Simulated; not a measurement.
Values are calculated unless marked as measured or tabulated.
All-electron atom: U2+ in [Rn] 5f4. Code: a radial shooting solver on a logarithmic mesh with Libxc functionals. Model: scalar-relativistic Kohn-Sham, exchange-only r2SCAN, spin-polarised, spherical densities, finite nucleus; open shells are filled with parallel spins first (spin-orbit coupling, left out, can overturn this in heavy ions); meta-GGA in the generalised Kohn-Sham scheme; Fermi nuclear charge, rms radius 5.8571 fm.

Local quantities along the radius. ELF = 1/(1 + alpha^2) is the electron localisation function; alpha = (tau - tau_W)/tau_unif compares the Pauli kinetic energy density with that of the uniform gas (summed over spins). tau is taken from the large components.

```
   r/bohr * ELF (the largest magnitude, 0.999, reaches the edge; | marks zero)
 0.001209 |                                                      *
 0.001652 |                                                      *
 0.002275 |                                                      *
 0.003133 |                                                      *
  0.00428 |                                                      *
 0.005894 |                                                     *
 0.008052 |                                                   *
  0.01109 |                                          *
  0.01515 |                        *
  0.02086 |                  *
   0.0285 |                              *
  0.03925 |                                        *
  0.05405 |                                *
  0.07385 |                  *
   0.1017 |                               *
   0.1389 |                                     *
   0.1913 |                *
   0.2614 |                               *
     0.36 |                                     *
   0.4918 |                 *
   0.6772 |                               *
   0.9326 |                             *
    1.274 |                    *
    1.755 |                                *
    2.397 |                         *
    3.301 |   *
     4.51 *
     6.21 *
```

On this mesh the ELF has minima near r = 0.021, 0.074, 0.19, 0.49, 1.3 bohr, which separate the shells, and maxima near 0.039 (0.74), 0.12 (0.69), 0.31 (0.71), 0.79 (0.65), 1.8 (0.61).

The run behind this took 0.41 s of wall time on one thread (processor not recorded).
